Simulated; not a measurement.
The structure below was handed to an optimiser as a first guess. C2H8AlN (intended: SMILES C[N](C)[AlH2]), H8 moved onto C1.

```xyz
12

C     -0.5928     1.1311     0.0001
N     -0.3168    -0.2295     0.4748
C     -0.9637    -1.2107    -0.4036
Al     1.5928    -0.5412     0.5288
H     -1.6877     1.3216     0.0023
H     -0.1303     1.8748     0.6844
H     -0.2008     1.2894    -1.0298
H     -1.0501     0.9176     0.9999
H     -0.7820    -2.2397    -0.0248
H     -0.5846    -1.1337    -1.4475
H      2.1519    -1.8908    -0.1165
H      2.5640     0.7111     0.3320
```
Charge 0, spin multiplicity 1.

Problem. Where does a relaxation with PBE/def2-TZVP, restricted as run take it?

Solution. After 20 energy evaluations the energy has fallen by 142.8 kcal/mol and it rearranges. Against the start: No longer counted as bonds: C1–H8 (1.12 → 2.06 Å). Newly counted as bonds: N2–H8 (1.46 → 1.02 Å), C3–Al4 (2.80 → 1.97 Å). The end point (C1): minimum.

Final geometry:
```xyz
12

C     -0.7039     1.3362     0.0629
N     -0.2398     0.0096     0.4828
C     -0.3219    -1.1046    -0.5633
Al     1.5329    -0.8562     0.0525
H     -1.7767     1.3320    -0.1951
H     -0.5214     2.0665     0.8637
H     -0.1320     1.6492    -0.8207
H     -0.6959    -0.2747     1.3501
H     -0.9896    -1.9084    -0.2363
H     -0.6617    -0.6906    -1.5188
H      2.0587    -1.7250     1.2872
H      2.4513     0.1660    -0.7648
```

Another start of this set ends 15.2 kcal/mol lower at this level (the intended structure, SMILES C[N](C)[AlH2]; C2v). Bonds are judged by distance (1.2 times the sum of covalent radii, 1.32 for bridging hydrogen, 1.5 where pieces are held stiffly; atoms across a flat four-ring of two O, N, S or halogen bridges, and doubly bridged s-block atoms, are not joined).
